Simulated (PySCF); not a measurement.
C4H2F3O3 (charge -1).
SMILES with atom numbers: `[O:1]=[C:2]([O-:3])[O:4][CH2:5][C:6]([F:7])=[C:8]([F:9])[F:10]` (hydrogens: H11, H12 on C5)

Structure optimised with GFN2-xTB, isolated species.

(1) Give the optimised bond lengths and angles.

Results:

(1) 
```
          bond  length (Å)   order
         O1=C2       1.216  double
         C2–O3       1.205  single
         C2–O4       1.534  single
         O4–C5       1.370  single
         C5–C6       1.500  single
         C6–F7       1.362  single
         C6=C8       1.325  double
         C8–F9       1.320  single
        C8–F10       1.348  single
C5–H11, C5–H12       1.108  single
```

Bonds in one row agree within 0.01 Å and their mean is given. Orders are formal, as drawn. A selection of angles:
```
    angle  degrees
 O1–C2–O3    135.3
 O1–C2–O4    113.6
 O3–C2–O4    111.0
 C2–O4–C5    114.8
 O4–C5–C6    114.0
 C5–C6–F7    114.1
 C5–C6–C8    129.5
 F7–C6–C8    116.4
 C6–C8–F9    127.3
C6–C8–F10    123.5
F9–C8–F10    109.1
```

Dihedral angles: O1–C2–O4–C5 -2° (synperiplanar); C2–O4–C5–C6 116° (anticlinal); O4–C5–C6–F7 167° (antiperiplanar); C5–C6–C8–F9 0° (synperiplanar). The mirror-image conformer, all signs reversed, is as good.

The C–F distances run from 1.320 Å (C8–F9, drawn single in a drawing that doesn't fit all lengths) to 1.362 Å (C6–F7, drawn single in a drawing that doesn't fit all lengths), a spread of 0.042 Å. C6 (vinylic C–F carbon) is planar (angles 129.5°, 116.4° and 114.1°, sum 360.0°, 0.00 Å off the plane of its three neighbours). Of the pairs four or more bonds apart, O1···H11 is among the closest relative to their van der Waals radii: 1.99 Å, 73 % of the sum of Bondi's values. C2 (carbonate carbon) is planar (angles 135.3°, 113.6° and 111.0°, sum 360.0°, 0.01 Å off the plane of its three neighbours). The 4 C–O bonds span 1.205 Å (C2–O3, drawn single in a drawing that doesn't fit all lengths) to 1.534 Å (C2–O4, drawn single in a drawing that doesn't fit all lengths), a spread of 0.329 Å. C8 (=CF2 carbon) is planar (angles 127.3°, 123.5° and 109.1°, sum 360.0°, 0.00 Å off the plane of its three neighbours). O4 (oxygen singly bound to a carbonyl carbon) is bent (angle 114.8°).

Point group: C1 (no symmetry element, even within 0.4 Å). Stationary, but not proved a minimum.

All values are computed, not measured.

Timing: the TDDFT CAM-B3LYP/def2-SVPD run behind this (12 atoms in its input) took 69 s on one thread (processor not recorded).
